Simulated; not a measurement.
Program: an electronic-structure code. Geometries: PBE0-D4/def2-TZVP. ΔE: electronic, gas phase. CBS: MP2 limit from def2 TZ/QZ plus the TZ coupled-cluster correction, frozen cores. This one scheme is used for every species. Each species was taken in one conformer, which may not be the lowest.

Reaction (formal exchange of groups at the Si–B bond): `CB[SiH2]BC` + `[AlH3]` → `CB[SiH2][AlH2]` + `BC`

`CB[SiH2]BC`:

Cartesian coordinates in Å:
```
C 1.552 1.829 1.198
B 0.139 1.361 0.761
Si -0.258 0.578 -1.055
B -0.120 -1.402 -0.697
C -1.343 -2.292 -0.348
H 1.510 2.928 1.097
H 1.772 1.649 2.254
H 2.385 1.493 0.578
H -0.766 1.458 1.545
H 0.740 1.027 -2.070
H -1.626 0.948 -1.526
H 0.966 -1.913 -0.748
H -2.251 -1.765 -0.050
H -1.576 -2.804 -1.299
H -1.122 -3.094 0.361
```

`[AlH3]`:

Cartesian coordinates in Å:
```
Al 0.000 0.000 0.000
H 1.259 0.051 -0.963
H 0.143 -0.602 1.460
H -1.402 0.551 -0.497
```

`CB[SiH2][AlH2]`:

```xyz
12

C     1.094   -1.629    0.464
B     0.517   -0.752   -0.684
Si    0.285    1.222   -0.548
Al   -1.994    1.399    0.368
H     0.556   -2.573    0.597
H     1.223   -1.137    1.429
H     2.098   -1.923    0.117
H     0.137   -1.296   -1.685
H     1.211    1.866    0.431
H     0.353    1.955   -1.844
H    -3.241    1.705   -0.567
H    -2.240    1.164    1.922
```

`BC`:

Z-matrix (Å, degrees):
```
C
B 1 1.548
H 1 1.091 2 115.2
H 1 1.105 2 103.3 3 -114.8
H 1 1.091 2 115.2 3 130.4
H 2 1.199 1 120.9 3 -157.0
H 2 1.199 1 120.9 3 26.7
```

| species | CCSD/CBS(def2) energy (Eh) |
| --- | --- |
| `CB[SiH2]BC` | -420.72355 |
| `[AlH3]` | -243.77889 |
| `CB[SiH2][AlH2]` | -598.69153 |
| `BC` | -65.82252 |

(1) Work out ΔE.

Largest T1 diagnostic among the species: 0.014.

Answers

(1) ΔE = (-598.69153) + (-65.82252) − (-420.72355) − (-243.77889) = -0.01161 Eh = -30.5 kJ/mol. CCSD(T)/CBS gives -30.7 kJ/mol.

Wall-clock times of runs on species here (4 to 15 atoms): PBE0-D4/def2-TZVP relaxation (4 runs), 1.1 s to 1.7 min each on 2 to 4 threads; PBE0-D4/def2-TZVP vibrational analysis (3 runs), 6 s to 4.4 min each on 2 threads. They ran on Arm Neoverse V1 or Arm Neoverse V2 (where recorded). Some hosts were shared, so the times are rough. The program was a development build.
